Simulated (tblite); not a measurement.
Parent: `[CH3:1][CH2:2][CH2:3][P@:4](=[O:5])([O-:6])[CH:7]([CH3:8])[CH3:9]` (charge -1) with C1–C2–C3–P4 176°, C2–C3–P4–O5 59°, C3–P4–C7–C8 -179°, [C6H14O2P]-.

The geometries are computed with GFN2-xTB (gas phase). One conformer each, not checked by frequencies here.

| coordinate of the parent | value |
| --- | --- |
| C1–C2 | 1.525 Å |
| C2–C3 | 1.515 Å |
| C3–P4 | 1.880 Å |
| P4=O5 | 1.491 Å |
| P4–O6 | 1.491 Å |
| P4–C7 | 1.886 Å |
| C7–C8 | 1.517 Å |
| C7–C9 | 1.517 Å |
| C1–C2–C3 | 113.5° |
| C2–C3–P4 | 105.3° |
| C3–P4–O5 | 108.9° |
| C3–P4–O6 | 109.0° |
| C3–P4–C7 | 100.5° |
| O5–P4–O6 | 118.9° |
| O5–P4–C7 | 108.9° |
| O6–P4–C7 | 109.2° |
| P4–C7–C8 | 104.1° |
| P4–C7–C9 | 111.9° |
| C8–C7–C9 | 111.4° |

Task: In one relative the bonds that all share with the parent change as follows (parent's numbers): C1–C2 0.000, C2–C3 0.000, C3–P4 -0.002, P4–O5 0.000, P4–O6 0.000, P4–C7 -0.008, C7–C8 -0.002 Å. Which is it?
A. `[CH3:1][CH2:2][CH2:3][P:4](=[O:5])([O-:6])[CH2:7][CH2:8][CH3:9]` (charge -1) with C1–C2–C3–P4 180°, C2–C3–P4–O5 66°, C3–P4–C7–C8 180°, P4–C7–C8–C9 180°
B. `[CH2:1]=[CH:2][CH2:3][P@@:4](=[O:5])([O-:6])[CH:7]([CH3:8])[CH3:9]` (charge -1) with C1–C2–C3–P4 -118°, C2–C3–P4–O5 174°, C3–P4–C7–C8 -175°

Result: A. The changes in all of them (Å):

| SMILES | C1–C2 | C2–C3 | C3–P4 | P4–O5 | P4–O6 | P4–C7 | C7–C8 |
| --- | --- | --- | --- | --- | --- | --- | --- |
| C=CC[P@@](=O)([O-])C(C)C | -0.200 | -0.047 | +0.016 | -0.001 | 0.000 | -0.006 | +0.001 |
| CCCP(=O)([O-])CCC | 0.000 | 0.000 | -0.002 | 0.000 | 0.000 | -0.008 | -0.002 |

Atoms are paired thus: C=CC[P@@](=O)([O-])C(C)C: C1 = C1, C2 = C2, C3 = C3, P4 = P4, O5 = O6, O6 = O5, C7 = C7, C8 = C8, C9 = C9; CCCP(=O)([O-])CCC: C1 = C1, C2 = C2, C3 = C3, P4 = P4, O5 = O5, O6 = O6, C7 = C7, C8 = C8.

Time and hardware: of two of the runs behind this (GFN2-xTB geometry optimisation; inputs of 21 to 23 atoms), the shorter took 0.39 s of wall time and the longer 1.1 s, on one thread of Arm Neoverse N1 or Intel Xeon Platinum 8488C. The hosts were shared with other jobs.
